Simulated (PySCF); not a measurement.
C6H7O3P.
Bonds: C1–O2, O2–C3, C3–O4 (double), C3–C5, C5–O6 (aromatic), O6–C7 (aromatic), C7–C8 (aromatic), C8–C9, C8–P10 (aromatic), C5–P10 (aromatic). Hydrogens: H11, H12, H13 on C1; H14 on C7; H15, H16, H17 on C9.

Torsions of this conformer, `[CH3:1][O:2][C:3](=[O:4])[c:5]1[o:6][cH:7][c:8]([CH3:9])[p:10]1`: C1–O2–C3–O4 0°, O2–C3–C5–O6 179°.

The closed-shell ground state was solved at several levels (PySCF, density fitting, gas phase, non-relativistic). One conformer (not necessarily the lowest) at the PBE0-D3(BJ)/def2-SVP geometry, without solvent, vibrations or thermal averaging.

```json
{"level": "CAM-B3LYP/def2-SVPD", "basis functions": "269", "HOMO (eV)": "-8.41", "LUMO (eV)": "-0.97", "gap (eV)": "7.44", "dipole (D)": "2.41"}
{"level": "HF/pcSseg-1", "basis functions": "212", "HOMO (eV)": "-9.17", "LUMO (eV)": "1.30", "gap (eV)": "10.47", "dipole (D)": "2.47"}
```

Problem. What might PBE0/pcSseg-1 (212 basis functions) give for the same quantities?

Solution. HOMO -7.20 eV, LUMO -1.94 eV, gap 5.26 eV, dipole 2.15 D.

Problem. Over all these levels, which gives the widest orbital gap and which the narrowest?

Solution. HF/pcSseg-1 (Hartree–Fock, all exact exchange) has the widest, 10.47 eV, and PBE0/pcSseg-1 (global hybrid, 25 % exact exchange) the narrowest, 5.26 eV. The two share the basis. From the narrowest to the widest the HOMO moves by -1.97 eV and the LUMO by +3.24 eV. The HOMO need not be the same orbital at Hartree–Fock and at DFT levels.

Problem. How far do the dipole and the HOMO energy spread over the levels?

Solution. The dipole runs from 2.15 to 2.47 D (mean 2.35 D) and the HOMO from -9.17 to -7.20 eV.

Wall time of the runs with 17 atoms in the input: HF/pcSseg-1 NMR shielding, 18 s; PBE0/pcSseg-1 NMR shielding, 42 s; TDDFT CAM-B3LYP/def2-SVPD, 5.8 min. They ran on one thread of Arm Neoverse V2. This isn't a like-for-like benchmark. The hosts were shared with other jobs, which can slow a run.
